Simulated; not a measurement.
Task: The mendelevium ion Md2+, configuration [Rn] 5f13. Method: scalar-relativistic Kohn-Sham, MS2 meta-GGA, spin-polarised, spherical densities, finite nucleus; open shells are filled with parallel spins first (spin-orbit coupling, left out, can overturn this in heavy ions); meta-GGA in the generalised Kohn-Sham scheme; Fermi nuclear charge, rms radius 5.89 fm (estimated from 0.836 A^(1/3) + 0.57 fm); computed with a radial shooting solver on a logarithmic mesh with Libxc functionals. Some entries of the table are withheld. Estimate them.

orbital,occ.,eigenvalue (hartree),<r> (bohr),<r^2> (bohr^2)
1s down,1,-5376.606,0.01180,0.0001987
1s up,1,-5376.606,0.01180,0.0001987
2s up,1,-1044.202,0.04948,0.002928
2s down,1,-1044.202,0.04948,0.002928
2p up,3,-835.1190,0.04750,0.002774
2p down,3,-835.1187,0.04750,0.002774
3s up,1,-271.8014,0.1280,0.01880
3s down,1,-271.7975,0.1280,0.01880
3p up,3,-214.9004,0.1346,0.02105
3p down,3,-214.8956,0.1346,0.02104
3d up,5,-172.5025,0.1231,0.01771
3d down,5,-172.4982,0.1231,0.01771
4s up,1,-73.33704,0.2746,0.08508
4s down,1,-73.33439,0.2746,0.08508
4p up,3,-54.80811,0.3000,0.1021
4p down,3,-54.80588,0.3000,0.1021
4d up,5,-38.60479,0.3101,0.1105
4d down,5,-38.60157,0.3101,0.1104
4f up,7,-22.35919,0.2995,0.1041
4f down,7,-22.35354,0.2995,0.1041
5s up,1,-17.26431,0.5568,0.3463
5s down,1,-17.24680,0.5566,0.3461
5p up,3,-11.34182,0.6321,0.4483
5p down,3,-11.32022,0.6319,0.4480
5d up,5,(1),0.7292,0.6037
5d down,5,(2),0.7291,0.6036
6s up,1,-2.82070,1.231,1.694
6s down,1,-2.80271,1.232,1.699
6p up,3,-1.48492,1.572,2.785
6p down,3,-1.47227,1.576,2.800
5f up,7,-0.75719,1.074,1.423
5f down,6,-0.73560,1.079,1.442

Result: 
(1) 5d up eigenvalue (hartree): -5.78007
(2) 5d down eigenvalue (hartree): -5.75606

Run time: the run behind this took 0.43 s of wall time on one thread (processor not recorded).
